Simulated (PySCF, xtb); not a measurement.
C3H7O, SMILES CC(C)=[OH+], charge +1.

GFN2-xTB (xtb 6.7.1) at its own geometry gives an orbital gap of 4.27 eV.

Geometry optimised at B3LYP-D3(BJ)/def2-SVP. The isomer is the one that the SMILES or the coordinates give; other isomers of the formula were not compared.

Q: What does B3LYP/def2-TZVP (PySCF) give? (The exact figures need the calculation; the answer reports its results.)

A: gap 8.11 eV (levels -16.27 and -8.16 eV).
